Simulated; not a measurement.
Values are calculated unless marked as measured or tabulated.
Correlation energies from several functionals, in hartree. Species: Ac+ [Rn] 7s2; Tl13+ [Xe] 4f14; In3+ [Kr] 4d10; Rf2+ [Rn] 5f14 7s2. Code: a radial shooting solver on a logarithmic mesh with Libxc functionals. Model: non-relativistic Kohn-Sham, exchange-only LDA, spin-polarised, spherical densities, point nucleus. Every spin shell is full or empty, so the densities are truly spherical. Functionals are evaluated on that one density, not self-consistently.

functional,Ac+,Tl13+,In3+,Rf2+
PW92,-9.2501,-7.6122,-4.5262,-11.117
PBE,-5.4597,-4.3472,-2.5180,-6.6899
PBEsol,-6.1094,-4.8788,-2.8454,-7.4462
P86,-6.1468,-4.9217,-2.8457,-7.4905
AM05,-8.7274,-7.1739,-4.2190,-10.535
TPSS,-5.4579,-4.3478,-2.5197,-6.6873
SCAN,-5.5102,-4.3778,-2.4973,-6.7675
r2SCAN,-5.5306,-4.3938,-2.5107,-6.7704
B95,-6.8181,-5.5495,-3.0773,-8.3963
Tao-Mo,-5.3425,-4.2536,-2.4330,-6.5726

Time and hardware: 4 timed runs behind this took 0.27 to 0.49 s of wall time each, on one thread (processor not recorded).
